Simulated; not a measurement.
The numbers below are computed, except where a source is named.
All-electron atom: Lr2+ in [Rn] 5f14 7s1 (the NIST ground configuration). Level of theory: Dirac Kohn-Sham, Slater X-alpha with alpha = 0.569, spin-unpolarised, spherical densities, finite nucleus; Fermi nuclear charge, rms radius 5.95 fm (estimated from 0.836 A^(1/3) + 0.57 fm) (a radial shooting solver on a logarithmic mesh with Libxc functionals).

Normalised radial functions P(r) = r R(r) (large component), r in bohr:

```
   r/bohr * 5d5/2, o 6p1/2, + 5f5/2 (the largest magnitude, 1.39, reaches the edge; | marks zero, & curves that meet)
 0.002002                             &o
 0.002349                             &o
 0.002735                             &o
 0.003209                             &o
 0.003736                             &o
 0.004384                             & o
 0.005145                             & o
 0.005989                             & o
 0.007029                             & o
 0.008248                             &  o
 0.009602                             &  o
  0.01127                             &  o
  0.01322                             +*  o
  0.01539                             +*  o
  0.01807                             +*  o
   0.0212                             + * o
  0.02468                             +  *o
  0.02896                             +  o*
  0.03399                             + o  *
  0.03957                             |&    *
  0.04643                            o|+      *
  0.05449                          o  |+       *
  0.06343                         o   | +        *
  0.07444                        o    |  +       *
  0.08666                        o    |   +      *
   0.1017                         o   |     +  *
   0.1193                            o|    *  +
   0.1389                            *| o       +
    0.163                      *      |    o     +
   0.1913                 *           |      o   +
   0.2227              *              |      o   +
   0.2614              *              |   o   +
   0.3067                   *        o|   +
   0.3571                      o     &|
    0.419                   o  +      |         *
   0.4918                +  o         |                  *
   0.5725           +           o     |                        *
   0.6718        +                    | o                        *
   0.7884        +                    |         o             *
   0.9178         +                   |               o  *
    1.077            +                |            *      o
    1.264               +             |       *           o
    1.471                  +          |   *            o
    1.727                     +       | *          o
     2.01                       +     |*       o
    2.359                         +   *    o
    2.768                           + *  o
    3.223                            +*o
    3.782                            +&
    4.438                             &
    5.167                             &
    6.063                             &
    7.115                             &
    8.283                             &
     9.72                             &
```

5d5/2: eigenvalue -161.51 eV, 2 radial nodes at r = 0.137, 0.364 bohr, <r> = 0.717 bohr, 90 % of the charge inside 1.04 bohr. 6p1/2: eigenvalue -57.430 eV, 4 radial nodes at r = 0.0427, 0.128, 0.295, 0.650 bohr, <r> = 1.31 bohr, 90 % of the charge inside 1.89 bohr. 5f5/2: eigenvalue -25.392 eV, 1 radial node at r = 0.349 bohr, <r> = 0.990 bohr, 90 % of the charge inside 1.58 bohr.

Time and hardware: the run behind this took 0.28 s (wall time) on one thread (processor not recorded).
